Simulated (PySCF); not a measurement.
Here is a job for PySCF.
```python
from pyscf import gto, scf

mol = gto.M(
    atom='''
Ge    0.687108   -0.511441    0.124695
N     1.761959    0.824562    0.307271
N    -0.876454    0.192030   -0.027646
C    -2.114306   -0.630916    0.076062
C    -1.171798    1.531212   -0.872557
H     0.595047   -1.251642    1.320286
H     1.017472   -1.575478   -1.048595
H     2.670653    0.781633    0.809046
H     2.132980    1.410369   -0.575730
H    -3.187614   -0.114259    0.338674
H    -2.458519   -0.912759   -1.123107
H    -1.952498   -1.536413    0.455255
H    -2.085928    2.084911   -0.192420
H    -1.355230    1.210187   -1.811126
H    -0.394511    2.045293   -0.506057
''',
    basis='sto-3g',
    charge=0,
    spin=0,
    verbose=4,
)

mf = scf.RHF(mol)
mf.kernel()
g = mf.nuc_grad_method()
grad = g.kernel()
```

**Question.** What does this run give for the number of basis functions, total energy, nuclear repulsion energy, dipole moment, HOMO-LUMO gap, Mulliken (on the basis functions themselves) charges in atom order?

**Answer.** 
```
Item                                                                                                                                                                                                             Result
------------------------------------------------------------------  ---------------------------------------------------------------------------------------------------------------------------------------------------
number of basis functions                                                                                                                                                                                            48
total energy                                                                                                                                                                                              -2239.7464 Eh
nuclear repulsion energy                                                                                                                                                                                    401.3613 Eh
dipole moment                                                                                                                                                                                                    1.62 D
HOMO-LUMO gap                                                                                                                                                                                                  18.62 eV
Mulliken (on the basis functions themselves) charges in atom order  Ge1 1.00, N2 -0.58, N3 -0.49, C4 -0.06, C5 -0.12, H6 -0.16, H7 -0.16, H8 0.14, H9 0.11, H10 0.04, H11 -0.02, H12 0.07, H13 0.04, H14 0.08, H15 0.10
```
